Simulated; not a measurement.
**Interaction energy ladder**

The pair of C₂H₂ (SMILES C#C, atoms 1–4) and SiH₄O (SMILES [SiH3]O, atoms 5–10), both closed shells, in one local arrangement (a lower one may exist), relaxed at PBE0-D4/def2-TZVP:

```xyz
10
angstrom
C 0.2966 -0.0849 -2.2657
C 0.3350 -0.4302 -3.4125
H 0.2631 0.2246 -1.2416
H 0.3682 -0.7388 -4.4307
Si -0.3830 -0.1362 2.0872
O 0.2063 0.8029 0.8591
H -1.4504 0.5737 2.8414
H -0.9330 -1.3434 1.4323
H 0.6940 -0.5118 3.0418
H 0.6032 1.6440 1.0887
```

Computed with an electronic-structure code (basis: def2-TZVPPD, with def2-QZVPPD for the basis limit); correlated methods freeze the cores. B3LYP uses VWN-RPA correlation. Extrapolation: Hartree–Fock as exp(−7.88 √X), correlation as X^−2.97. Interaction energies count from these two fragments, frozen as in the pair, with the counterpoise correction; negative means bound.

Problem. What is the interaction energy by CCSD(T) at an estimated basis limit (MP2 extrapolated from triple and quadruple zeta, plus CCSD(T) − MP2 in triple zeta)? (To be estimated.)

Solution. By the calculation: -11.0 kJ/mol. Hartree–Fock alone gives -6.6 kJ/mol at the basis limit. It counts from the two fragments frozen as in the pair.

The same quantity by other methods in triple zeta, and each one's difference from that estimate:
| method | E_int (kJ/mol) | difference |
| --- | --- | --- |
| PBE-D4 | -11.6 | -0.7 |
| revPBE-D4 | -10.0 | 1.0 |
| BLYP-D4 | -10.5 | 0.5 |
| r2SCAN-D4 | -10.2 | 0.8 |
| B97M-V | -10.6 | 0.4 |
| PBE0-D4 | -12.0 | -1.0 |
| B3LYP-D4 | -11.7 | -0.7 |
| HSE06-D4 | -12.0 | -1.0 |
| wB97X-V | -10.7 | 0.3 |
| wB97M-V | -10.5 | 0.4 |
| B2PLYP | -8.8 | 2.2 |
| HF | -6.4 | 4.5 |
| MP2 | -9.9 | 1.1 |
| CCSD | -9.3 | 1.7 |
| CCSD(T) | -10.0 | 1.0 |
Differences are method less estimate.

Problem. Which atoms make the shortest contact between the fragments?

Solution. H3 and O6, 2.18 Å apart.

Basis-set superposition shift (counterpoise-corrected less uncorrected): CCSD(T) 2.0; MP2 2.0; HF 0.2; PBE0-D4 0.3; wB97M-V 0.3 kJ/mol.

T1 diagnostic: at most 0.014.

For scale, one of the runs: CCSD(T)/def2-TZVPPD, 264 basis functions, launched by `dft run in.yaml --threads 4 --pin off --events-out ev --progress --plain --max-ram 9574MiB`. Hardware: 4 CPU threads of an Arm Neoverse V2, shared host. Wall time 110 s; peak host memory 6.3 GiB.
